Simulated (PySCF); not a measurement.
# Simulated characterisation data

Theoretical values (PySCF 2.14.0 with density-fitted response routines): shieldings: GIAO PBE0/pcSseg-1, coordinates at the GFN2-xTB level. Gas phase, rapidly exchanging positions averaged, non-relativistic, single conformer.

References, each an isolated molecule treated in the same way: $^{1}$H (σref 31.72), $^{13}$C (σref 186.93) against TMS. Splittings of carbon signals by F and P are missing where no couplings were computed. Where no couplings were computed, multiplicities follow the n + 1 count of equivalent neighbours, and m marks all less simple cases (inequivalent or close neighbours, rings, F or P nearby). Shifts are as computed. Against solution values, carbons near 30 ppm lie about +3 ppm off and those near 130 ppm about +5 ppm; carbons on Cl a further +6 ppm. Of 1309 compounds with measured shifts, 239 miss one by over three times the rms of a fit or turn the order of signals round; such compounds aren't used in these exercises. Carbons bonded to Cl come out too deshielded.

Compound 1 (C₇H₈ClFSi). $^{1}$H NMR (500 MHz, computed): δ 6.54 (m, 1H), 6.11 (m, 1H), 5.99 (m, 1H), 5.98 (m, 1H), 5.39 (m, 1H), 2.07 (d, 3H). $^{13}$C{$^{1}$H} NMR (computed): δ 159.7, 132.6, 132.0, 130.1, 107.4, 102.6, 27.3. Structure: `C=C(Cl)C#C[Si@@H](F)/C=C/C`.

Compound 2 (C₇H₈ClFSi). $^{1}$H NMR (500 MHz, computed): δ 7.96 (m, 1H), 7.84 (d, 1H), 7.64 (m, 1H), 5.92 (m, 2H), 4.57 (s, 3H). $^{13}$C{$^{1}$H} NMR (computed): δ 146.6, 141.7, 141.1, 137.9, 132.7, 132.0, 85.6. Structure: `FCc1cccc([SiH3])c1Cl`.

Of two timed runs behind this (PBE0/pcSseg-1 NMR shielding; inputs of 18 atoms), the shorter took 85 s of wall time and the longer 1.9 min, on one thread of Arm Neoverse N1. The hosts were shared with other jobs, which can slow a run.
